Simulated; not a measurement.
Coupled-cluster diagnostics for BiTe2.

Geometry of the doublet (B3LYP-D4/def2-SVP):

Cartesian coordinates in Å:
```
Bi 0.1910 -0.0407 -1.3038
Te 1.5648 -0.8722 0.9230
Te -1.7558 0.9129 0.3809
```

In the def2 sets Bi, Te take a core potential; there is no spin–orbit coupling. Correlated methods freeze 12 core orbitals; core or outer-core shells of Bi, Te are correlated, in sets that lack core-valence functions. Another isomer (doublet) lies 0.49 eV lower at PBE0-D4/def2-TZVP; other spin states weren't run for this one.

(1) Estimate the CCSD(T) correlation energy, the shares of MP2 and (T), T1 and the reference's ⟨S²⟩ for: charge 0, doublet, own geometry in def2-SVP; and the rough time on 4 threads of Arm Neoverse V1 on a shared host.

Answers

(1) 
| state | basis | correlation (eV) | MP2 share (%) | (T) share (%) | T1 | ⟨S²⟩ (pure) | wall time | remarks |
| --- | --- | --- | --- | --- | --- | --- | --- | --- |
| charge 0, doublet, own geometry | def2-SVP | -9.450 | 83.8 | 5.2 | 0.057 | 1.61 (0.75) | 8.5 s | large T1, spin-contaminated |
Customary marks for T1 are 0.02 (closed shells), 0.045 (open shells) and about 0.05 (3d metals). T1 exceeds 0.02 in 1 of 1 rows and 0.045 in 1; the higher it lies, the less the single-reference result can be trusted.
